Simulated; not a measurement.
Ts, configuration [Rn] 5f14 6d10 7s2 7p5 (a chosen configuration; the ground configuration is not known).

All-electron calculation, Dirac Kohn-Sham, HCTH/407, spin-unpolarised, spherical densities, finite nucleus; open shells fill j = l - 1/2 first; Fermi nuclear charge, rms radius 6.13 fm (estimated from 0.836 A^(1/3) + 0.57 fm). Program: a radial shooting solver on a logarithmic mesh with Libxc functionals.

Energy parts (eV):
| part | energy |
|---|---|
| total | -1457113.24 |
| kinetic | 2198456.34 |
| electron-nucleus | -4144058.82 |
| Hartree | 510062.83 |
| exchange-correlation | -21573.60 |

Orbitals (lengths in bohr, moments of r in powers of bohr; <r^-3> diverges for s and p1/2):
| orbital | occ. | eigenvalue (eV) | <r^-3> | small-component weight |
|---|---|---|---|---|
| 1s1/2 | 2 | -216141.4 | - | 2.31e-01 |
| 2s1/2 | 2 | -44950.82 | - | 5.77e-02 |
| 2p1/2 | 2 | -44051.02 | - | 5.89e-02 |
| 2p3/2 | 4 | -30030.98 | 88090 | 4.27e-02 |
| 3s1/2 | 2 | -12186.48 | - | 2.03e-02 |
| 3p1/2 | 2 | -11695.78 | - | 2.06e-02 |
| 3p3/2 | 4 | -8277.604 | 24500 | 1.57e-02 |
| 3d3/2 | 4 | -7458.602 | 4458 | 1.56e-02 |
| 3d5/2 | 6 | -6909.961 | 2840 | 1.47e-02 |
| 4s1/2 | 2 | -3571.008 | - | 8.03e-03 |
| 4p1/2 | 2 | -3318.833 | - | 8.01e-03 |
| 4p3/2 | 4 | -2329.242 | 7342 | 6.14e-03 |
| 4d3/2 | 4 | -1926.381 | 1320 | 5.91e-03 |
| 4d5/2 | 6 | -1774.939 | 807.2 | 5.54e-03 |
| 4f5/2 | 6 | -1247.628 | 223.0 | 5.19e-03 |
| 4f7/2 | 8 | -1202.357 | 199.9 | 5.04e-03 |
| 5s1/2 | 2 | -977.2590 | - | 3.13e-03 |
| 5p1/2 | 2 | -859.8191 | - | 3.04e-03 |
| 5p3/2 | 4 | -566.4118 | 2173 | 2.27e-03 |
| 5d3/2 | 4 | -392.6130 | 358.8 | 2.02e-03 |
| 5d5/2 | 6 | -352.4914 | 214.8 | 1.88e-03 |
| 5f5/2 | 6 | -144.0374 | 46.87 | 1.45e-03 |
| 5f7/2 | 8 | -134.8146 | 41.36 | 1.40e-03 |
| 6s1/2 | 2 | -203.8861 | - | 1.01e-03 |
| 6p1/2 | 2 | -158.1915 | - | 9.19e-04 |
| 6p3/2 | 4 | -89.3255 | 481.6 | 6.11e-04 |
| 6d3/2 | 4 | -34.2522 | 58.47 | 4.16e-04 |
| 6d5/2 | 6 | -27.9277 | 33.14 | 3.66e-04 |
| 7s1/2 | 2 | -23.8725 | - | 2.05e-04 |
| 7p1/2 | 2 | -12.4012 | - | 1.47e-04 |
| 7p3/2 | 3 | -4.6235 | 42.91 | 6.58e-05 |

The highest occupied level is 7p3/2 at -4.623 eV. Summed over all electrons, <r^2> = 97.58 bohr^2, which gives a Langevin (diamagnetic) susceptibility term of -77.3 x 10^-6 cm^3/mol.

The calculation behind this took 0.31 s (wall time) on one thread (processor not recorded).
